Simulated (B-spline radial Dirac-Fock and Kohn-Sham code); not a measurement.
## Widths and yields of inner-shell holes in At⁶⁺

System: At⁶⁺, configuration [Xe] 4f14 5d10 6s1.

Model: independent-particle rates on relativistic LDA orbitals of the hole state (multipoles up to L = 3, Coulomb Auger matrix elements, transition energies from Dirac-Fock). Program: a radial B-spline solver.

Partial widths are in eV. Coster-Kronig decay leaves a hole in the same principal shell; its rates are the weakest part of the model, often 1.5 to 2.5 times too large and more for N holes. Holes without an open Auger channel, or with an unreliable SCF state, are not listed.

```tsv
hole	radiative	Auger	Coster-Kronig	total	fluorescence yield	lifetime (fs)
K	65.8	1.82	0	67.7	0.973	0.00973
L1	1.63	2.12	11.2	14.9	0.109	0.0442
L2	2.84	3.02	0.796	6.65	0.427	0.0990
L3	2.46	4.18	0	6.64	0.370	0.0991
M1	0.0684	1.41	16.8	18.3	0.00374	0.0360
M2	0.0772	1.51	11.8	13.4	0.00576	0.0491
M3	0.0840	1.99	8.31	10.4	0.00809	0.0634
M4	0.105	2.72	0.00174	2.83	0.0371	0.233
M5	0.0982	2.88	0	2.98	0.0329	0.221
N1	0.00305	0.281	10.1	10.4	0.000293	0.0632
N2	0.00445	0.295	12.5	12.8	0.000347	0.0512
N3	0.00304	0.328	7.48	7.81	0.000390	0.0843
N4	0.00258	0.462	6.30	6.76	0.000381	0.0973
N5	0.00212	0.525	4.16	4.69	0.000451	0.140
N6	4.31e-05	0.0856	0	0.0857	0.000504	7.68
N7	3.97e-05	0.0792	0	0.0792	0.000502	8.31
```

Values without a named source are computed, but for edge energies of neutral atoms, which are taken from tables.
